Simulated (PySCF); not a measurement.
All values below come from PBE-D3(BJ)/def2-TZVP // PBE-D3(BJ)/def2-SVP in PySCF. All species are isolated molecules in the gas phase. 

Reference species: [Ta(CH3)5] (neutral, multiplicity 1).

```json
{
 "mean_distance_from_the_central_atom_to_its_bonded_neighbours": "2.180 Å",
 "charge on the central atom (Mulliken)": "1.10 e",
 "coordination_number": "5"
}
```

After one change: the mean distance from the central atom to its bonded neighbours decreases by 0.299 Å; the charge on the central atom (Mulliken) increases by 0.47 e; the coordination number hardly moves.

**Question.** Which change was made? The new species is one of these.
A) [Ta(F)5]
B) [Ta(F)(CH3)4]
C) [Ta(F)4(CH3)]
D) [Ta(F)2(CH3)3]

**Answer.** A, [Ta(F)5]
